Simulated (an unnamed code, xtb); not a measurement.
Gas-phase reaction R1 + R2 → P1, each structure at its B3LYP-D3(BJ)/def2-TZVP stationary point, reached from a drawn start (curvature not checked).
P1, CH8O4Si (SMILES C[Si](O)(O)O.O) (charge 0, multiplicity 1):
```xyz
14

C      1.965     0.829    -0.233
Si     0.209     0.527     0.260
O     -0.820     0.739    -0.982
O     -0.098     1.538     1.521
O     -0.025    -1.058     0.750
H      2.075     1.833    -0.646
H      2.636     0.745     0.624
H      2.282     0.111    -0.990
H     -1.480     0.037    -1.131
H     -1.016     1.767     1.690
H      0.264    -1.280     1.639
O     -2.268    -1.653    -0.824
H     -1.551    -1.799    -0.181
H     -2.172    -2.335    -1.496
```
R1, CH6O3Si (SMILES C[Si](O)(O)O) (charge 0, multiplicity 1):
```xyz
11

C      1.23232    -0.33715    -0.86314
Si    -0.24360     0.06667     0.17066
O     -1.61336    -0.47660    -0.56816
O     -0.35643     1.69823     0.37684
O     -0.10928    -0.65268     1.64773
H      1.09842     0.02348    -1.88452
H      2.13018     0.12783    -0.45226
H      1.39367    -1.41592    -0.90078
H     -2.17587    -1.06521    -0.05953
H     -1.18293     2.11181     0.11717
H     -0.17313    -0.08047     2.41589
```
R2, H2O (SMILES O) (charge 0, multiplicity 1, Z-matrix in Å and degrees):
```
O
H 1 0.9627
H 1 0.9627 2 105.24
```

P less R. No zero-point or thermal terms. One arrangement of each flexible species, with no search for the lowest. No counterpoise correction.

The values were computed with the unnamed code (Gaussian basis) for Hartree–Fock, density functionals and correlated methods; xtb for the GFN methods. All values are computed, each at the level named.

**Question.** One of these levels gives -9.35 kcal/mol for the reaction energy. Name it.
A) wB97X-V/def2-TZVPPD
B) BLYP/def2-TZVPPD
C) GFN1-xTB

**Answer.** A, wB97X-V/def2-TZVPPD. The others give -7.88 (GFN1-xTB), -7.24 (BLYP/def2-TZVPPD)

The unnamed code is a first-principles code.
